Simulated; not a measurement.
Species: W39+. Configuration: [Ar] 3d9 4s2 4p6 (not the ground configuration). All-electron calculation, Dirac Kohn-Sham, PW91, spin-unpolarised, spherical densities, finite nucleus; open shells are shared between the two j in proportion to 2j + 1; Fermi nuclear charge, rms radius 5.3658 fm. Program: a radial shooting solver on a logarithmic mesh with Libxc functionals.

Radial electron density D(r) = 4 pi r^2 rho(r):

r (bohr)   D(r) (e/bohr)
0.0006788          4.288
0.0007654          5.187
0.000863           6.262
0.000973           7.545
0.001097           9.070
0.001237           10.88
0.001395           13.01
0.001572           15.51
0.001773           18.43
0.001999           21.82
0.002254           25.71
0.002541           30.16
0.002865           35.18
0.00323            40.79
0.003642           46.97
0.004107           53.66
0.00463            60.79
0.005221           68.20
0.005886           75.69
0.006637           83.00
0.007483           89.81
0.008437           95.78
0.009513           100.5
0.01073            103.8
0.01209            105.3
0.01363            105.0
0.01537            103.2
0.01733            100.2
0.01954            96.99
0.02204            94.49
0.02484            93.79
0.02801            95.82
0.03184            101.5
0.0359             109.6
0.04047            119.1
0.04563            127.8
0.05145            133.2
0.05801            133.5
0.06541            127.7
0.07375            117.5
0.08315            106.0
0.09375            97.51
0.1057             95.40
0.1192             100.1
0.1344             108.4
0.1515             114.3
0.1708             111.9
0.1926             98.97
0.2172             78.65
0.2448             57.69
0.2761             42.53
0.3113             35.42
0.3509             33.53
0.3957             31.75
0.4461             26.74
0.503              18.87
0.5672             10.85
0.6395             4.985
0.721              1.800
0.8129            0.4999
0.9166            0.1030
1.033            0.01525
1.165           0.001572
1.314          0.0001085

D(r) has 3 maxima, at r = 0.0126, 0.0549, 0.156 bohr, and minima at 0.0243, 0.103 bohr, inside which lie 2.02, 11.00 electrons.

The calculation behind this took 0.09 s on one thread of Intel Xeon Platinum 8375C. The host was shared with other jobs.
